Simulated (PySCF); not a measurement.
# [Dy(H2CO)2]3+ at several levels of theory

Computed with PySCF 2.14.0 (density fitting, no spin-orbit coupling) at the geometry relaxed with PBE:

```xyz
9
[Dy(H2CO)2]3+ (singlet in the valence; each metal's 4f electrons, 9 of them, lie in its core potential, out of spins and levels)
Dy    0.0000    0.0000    0.0000
O     0.0000    0.0000    2.1707
C     0.0000    0.0000    3.4336
H     0.6902   -0.6869    3.9876
H    -0.6902    0.6869    3.9876
O     0.0000    0.0000   -2.1707
C     0.0000    0.0000   -3.4336
H     0.6902    0.6869   -3.9876
H    -0.6902   -0.6869   -3.9876
```

```tsv
level	basis	state	HOMO (eV)	gap (eV)	charge on Dy1 (e)	population of f-type functions on Dy1 (polarisation alone where 4f lies in the core)	dipole about the centre of mass (D)	largest force component (eV/Å)
PBE	Dy lcecp-1-SVP with ECP55, O def2-SVP, C def2-SVP, H def2-SVP	singlet	-21.61	3.43	2.03	0.04	0.00	0.00
revPBE	the same	singlet	-21.57	3.45	2.05	0.04	0.00	0.26
wB97X	the same	singlet	-25.43	10.70	2.19	0.05	0.00	0.37
TPSSh	the same	singlet	-22.28	4.72	2.13	0.04	0.00	0.22
```

In the lcecp rows the 4f levels are missing from HOMO and gap, and the state counts the valence alone.

Charges are Mulliken's, which hang on the basis. The relaxation used the grid (50, 194), these runs (75, 302) or, all-electron (x2c bases, spin-free X2C Hamiltonian), (99, 590).

Task: What does CAM-B3LYP with Dy lcecp-1-SVP with ECP55, O def2-SVP, C def2-SVP, H def2-SVP give here?

Result: state singlet, HOMO (eV) -24.45, gap (eV) 8.00, charge on Dy1 (e) 2.15, population of f-type functions on Dy1 (polarisation alone where 4f lies in the core) 0.04, dipole about the centre of mass (D) 0.00, largest force component (eV/Å) 0.39. Time: 18 s on 2 threads of AMD EPYC 7571 (shared host), from an already converged density.

In the first row's basis the gap widens with exact exchange: 3.4 eV for PBE, revPBE (none); 4.7 eV for TPSSh (a fixed share); 8.0 to 10.7 eV for CAM-B3LYP, wB97X (rising or full at long range).

A frequency check found unstable modes (2, the lowest at -36 cm⁻¹), so the relaxed geometry is a saddle point, or these are noise. An lcecp potential fixes the number of 4f electrons, so in runs with it no electron can move into or out of that shell.
